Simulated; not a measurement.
`B[SiH](C)[SiH3]` + `BC[SiH2]S` → `BC[SiH2]S[SiH3]` + `B[SiH2]C`  (cleavage of the Si–Si bond)

Program: an electronic-structure code. Geometries: PBE0-D4/def2-TZVP. ΔE: electronic, gas phase. CBS: MP2 limit from def2 TZ/QZ plus the TZ coupled-cluster correction, frozen cores. Functionals use def2-TZVPP. Each species was taken in one conformer, which may not be the lowest.

```json
{"species": "`B[SiH](C)[SiH3]`", "r2SCAN energy (Eh)": "-647.25688"}
{"species": "`BC[SiH2]S`", "r2SCAN energy (Eh)": "-754.81173"}
{"species": "`BC[SiH2]S[SiH3]`", "r2SCAN energy (Eh)": "-1045.51098"}
{"species": "`B[SiH2]C`", "r2SCAN energy (Eh)": "-356.57543"}
```

Work out ΔE.

ΔE = (-1045.51098) + (-356.57543) − (-647.25688) − (-754.81173) = -0.01780 Eh = -0.48 eV. CCSD(T)/CBS gives -0.56 eV.

Largest T1 diagnostic among the species: 0.013.

From PBE to PBE0 (25 % exact exchange), in def2-TZVPP and without D4, ΔE moves by −0.07 eV. The D4 term adds −0.10 eV with B3LYP and −0.05 eV with PBE0; it sums over pairs of atoms, weighted by their polarisabilities, and B3LYP, whose exchange is more repulsive, gets the larger term.

B3LYP here is the variant with VWN-RPA as its local correlation; programs differ in this.

Wall times of runs on species here (10 to 14 atoms): PBE0-D4/def2-TZVPP single point (4 runs), 2.1 to 6 s each; CCSD(T)/def2-TZVPP single point (4 runs), 36 s to 17 min each. They ran on 2 to 4 threads of Arm Neoverse V1 or Arm Neoverse V2. The hosts were shared with other jobs. The program was a development build.
